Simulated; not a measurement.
All-electron atom: Db4+ in [Xe] 4f14 5d10 5f14 6p6 6d1 7p2 (not the ground configuration). All-electron calculation, Dirac Kohn-Sham, PBEsol, spin-unpolarised, spherical densities, point nucleus; open shells are shared between the two j in proportion to 2j + 1. Program: a radial shooting solver on a logarithmic mesh with Libxc functionals. Some entries of the table are withheld. Estimate them.

| orbital | occ. | eigenvalue (eV) | r(max) (bohr) | <r> (bohr) |
|---|---|---|---|---|
| 1s1/2 | 2 | -161824.9 | 0.006167 | (1) |
| 2s1/2 | 2 | -31930.78 | 0.03896 | 0.04530 |
| 2p1/2 | 2 | -30885.54 | 0.02652 | 0.03590 |
| 2p3/2 | 4 | -23295.66 | 0.03735 | 0.04810 |
| 3s1/2 | 2 | -8428.258 | 0.1112 | 0.1192 |
| 3p1/2 | 2 | -7960.196 | (2) | 0.1111 |
| 3p3/2 | 4 | -6151.558 | (3) | 0.1329 |
| 3d3/2 | 4 | -5464.447 | 0.09370 | 0.1136 |
| 3d5/2 | 6 | -5132.689 | 0.09904 | 0.1197 |
| 4s1/2 | 2 | -2352.260 | 0.2465 | 0.2564 |
| 4p1/2 | 2 | -2135.002 | 0.2416 | 0.2531 |
| 4p3/2 | 4 | -1633.278 | 0.2810 | 0.2938 |
| 4d3/2 | 4 | -1305.987 | (4) | 0.2862 |
| 4d5/2 | 6 | -1220.131 | (5) | 0.2975 |
| 4f5/2 | 6 | -788.8904 | 0.2295 | 0.2782 |
| 4f7/2 | 8 | -764.3724 | 0.2340 | 0.2835 |
| 5s1/2 | 2 | (6) | 0.4964 | 0.5149 |
| 5p1/2 | 2 | (7) | 0.5047 | 0.5280 |
| 5p3/2 | 4 | (8) | 0.5815 | 0.6117 |
| 5d3/2 | 4 | -249.5349 | (9) | 0.6588 |
| 5d5/2 | 6 | -229.7596 | (10) | 0.6857 |
| 6p1/2 | 2 | -108.9977 | 1.081 | 1.179 |
| 6p3/2 | 4 | -83.3794 | 1.272 | 1.393 |
| 5f5/2 | 6 | -81.4876 | 0.7131 | 0.8601 |
| 5f7/2 | 8 | -77.9921 | 0.7276 | 0.8811 |
| 6d3/2 | 0.4 | -48.6987 | 1.539 | 1.755 |
| 6d5/2 | 0.6 | -46.2465 | 1.607 | 1.832 |
| 7p1/2 | 0.666667 | -35.8168 | 2.482 | 2.650 |
| 7p3/2 | 1.33333 | -30.6885 | 2.870 | 3.021 |

Answer. 
(1) 1s1/2 <r> (bohr): 0.01100
(2) 3p1/2 r(max) (bohr): 0.1021
(3) 3p3/2 r(max) (bohr): 0.1233
(4) 4d3/2 r(max) (bohr): 0.2672
(5) 4d5/2 r(max) (bohr): 0.2778
(6) 5s1/2 eigenvalue (eV): -607.8581
(7) 5p1/2 eigenvalue (eV): -516.0111
(8) 5p3/2 eigenvalue (eV): -380.0662
(9) 5d3/2 r(max) (bohr): 0.6088
(10) 5d5/2 r(max) (bohr): 0.6319

The run behind this needed 0.31 s of wall time on one thread of Arm Neoverse N1. The host was shared with other jobs.
